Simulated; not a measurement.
Results of a calculation; reference values are marked as such.
The astatine ion At+, 84 electrons, occupied as [Hg] 6p4 (the NIST ground configuration). Code: a radial shooting solver on a logarithmic mesh with Libxc functionals. Model: Dirac Kohn-Sham, PBE, spin-unpolarised, spherical densities, point nucleus; open shells fill j = l - 1/2 first.

Spin-orbit splittings of the eigenvalues, e(l+1/2) - e(l-1/2), with zeta = 2 splitting/(2l+1) and mean radii in bohr:

| shell | occ. | splitting (eV) | zeta (eV) | <r> j=l-1/2 | <r> j=l+1/2 |
|---|---|---|---|---|---|
| 2p | 6 | 2601 | 1734 | 0.05196 | 0.06126 |
| 3p | 6 | 586.3 | 390.9 | 0.1559 | 0.1728 |
| 3d | 10 | 123.2 | 49.30 | 0.1498 | 0.1549 |
| 4p | 6 | 146.4 | 97.61 | 0.3632 | 0.3983 |
| 4d | 10 | 27.29 | 10.92 | 0.4000 | 0.4110 |
| 4f | 14 | 6.493 | 1.855 | 0.4149 | 0.4208 |
| 5p | 6 | 29.81 | 19.87 | 0.8349 | 0.9206 |
| 5d | 10 | 3.916 | 1.566 | 1.102 | 1.139 |
| 6p | 4 | 3.314 | 2.210 | 2.280 | 2.581 |

Cost: the run behind this took 0.2 s on one thread (processor not recorded).
